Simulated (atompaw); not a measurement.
# How hard is this Mo PAW (atompaw) potential?

atompaw 4.2.0.5 input, output lines left out:

```
Mo 42
GGA-PBESOL scalarrelativistic loggrid 1500 logderivrange -2 5 176
5 5 4 0 0 0
5 0 1
5 1 0
4 2 5
0 0 0
c
c
c
c
v
c
c
c
v
c
v
2
3.00 2.90 2.80 1.65
y
0.15
n
y
0.75
n
y
0.9
n
custom rrkj gramschmidtortho besselshape
3 0.5 troulliermartins
3.00
2.25
3.00
3.00
3.00
3.00
```

The pseudo-atom Hamiltonian at the reference potential is diagonalised in spherical Bessel functions j_l(qr) that vanish at 20 bohr, with q² up to the cutoff. All-electron valence levels (Ry): 5s -0.3028, 5p -0.0743, 4d -0.2770.

Question: How do the lowest levels (Ry) of each channel move with the cutoff, and are there ghosts?

Answer:

| cutoff (Ry) | s #1 | s #2 | p #1 | d #1 | d #2 | f #1 | f #2 | Σ f·Δε (mRy) |
| --- | --- | --- | --- | --- | --- | --- | --- | --- |
| 8 | -0.8570 | -0.3027 | -0.0743 | -0.2629 | 0.0568 | 0.1060 | 0.2273 | 70.6 |
| 10 | -0.9330 | -0.3028 | -0.0743 | -0.2758 | 0.0567 | 0.1060 | 0.2273 | 6.4 |
| 12 | -0.9365 | -0.3028 | -0.0743 | -0.2768 | 0.0567 | 0.1060 | 0.2273 | 1.2 |
| 15 | -0.9542 | -0.3028 | -0.0743 | -0.2768 | 0.0567 | 0.1060 | 0.2273 | 1.1 |
| 18 | -0.9692 | -0.3028 | -0.0743 | -0.2770 | 0.0566 | 0.1060 | 0.2273 | 0.3 |
| 21 | -0.9697 | -0.3028 | -0.0743 | -0.2770 | 0.0566 | 0.1060 | 0.2273 | 0.1 |
| 25 | -0.9703 | -0.3028 | -0.0743 | -0.2770 | 0.0566 | 0.1060 | 0.2273 | 0.1 |
| 400 | -0.9725 | -0.3028 | -0.0743 | -0.2770 | 0.0566 | 0.1060 | 0.2273 | 0.0 |

Result: ghost state, extra bound levels that the all-electron valence spectrum of the same l lacks: s at -13.2 eV (a true bound ghost makes a file unfit for plane-wave use); 10 mRy is reached at 10 Ry and 1 mRy at 18 Ry.

Run time: the atompaw run behind this took 5.5 s of wall time on one thread (processor not recorded).
